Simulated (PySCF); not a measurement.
Structure from NMR data

The spectra below were simulated for a compound C$_{8}$H$_{12}$.

1H NMR (300 MHz, computed): δ 6.05 (m, 1H), 6.02 (m, 1H), 5.78 (t, 1H), 2.90 (m, 2H), 2.76 (m, 2H), 2.06 (q, 2H), 1.06 (t, 3H).

13C{1H} NMR (computed): δ 144.9 (C), 132.0 (CH), 131.6 (CH), 125.6 (CH), 37.8 (CH2), 32.2 (CH2), 31.8 (CH2), 16.5 (CH3).

One computed conformer, one averaged value for each set of equivalent atoms, isolated molecule, no relativistic terms. GFN2-xTB geometry; GIAO PBE0/pcSseg-1 shieldings; PySCF.

Chemical shifts δ = σref − σ; TMS for 1H (31.72 ppm), 13C (186.93 ppm), all at this level.

Problem. Choose the structure that fits.
A. C1CC([C@@H]2[C@@H]3C[C@@H]32)C1
B. C1=C\CC/C=C\CC/1
C. CCC1=CCC=CC1
D. C=CC(C)(C)C#CC
E. C=CC/C=C/CC=C

Solution. C. 

- The formula gives 3 degrees of unsaturation (1 ring in the answer).
- 8 carbon signals for 8 carbons: no two carbons are equivalent.
- Carbon types of the structure: 1 × C, 3 × CH, 3 × CH2, 1 × CH3, which accounts for all hydrogens.
- δC 144.9: fully substituted alkene carbon; the olefinic region.
- δC 132.0, 131.6, 125.6: alkene CH; as expected for a trigonal carbon in a double bond.
- δC 16.5: methyl carbon; a saturated carbon with 1 carbon neighbour and no heteroatom attached.
- δH 6.05, 6.02, 5.78: hydrogen on an alkene CH; a vinylic proton, deshielded by the sp2 carbon and the C=C anisotropy.
- δH 2.90, 2.76, 2.06: hydrogen on an allylic sp3 CH2; allylic position.

The others: C1CC([C@@H]2[C@@H]3C[C@@H]32)C1 would give 6 carbon signals, not 8; C=CC/C=C/CC=C would give 4 carbon signals, not 8; C1=C\CC/C=C\CC/1 would give 2 carbon signals, not 8; C=CC(C)(C)C#CC would give 7 carbon signals, not 8.

Shifts are as computed. Against solution values, carbons near 30 ppm lie about +3 ppm off and those near 130 ppm about +5 ppm. Of 1211 compounds with measured shifts, 218 miss one by over three times the rms of a fit or turn the order of signals round; such compounds aren't used in these exercises. No couplings were computed; multiplicities are counted from neighbouring protons, with m where these are inequivalent, close in shift, in a saturated or five-membered ring or joined by F or P, and br s for small geminal =CH2 splittings.

Run times: 5 timed runs behind this (PBE0/pcSseg-1 NMR shielding; inputs of 20 atoms) took 28 s to 3.4 min of wall time each (median 33 s), on one thread of Intel Xeon at 2.5 GHz (where recorded). Some hosts were shared with other jobs.
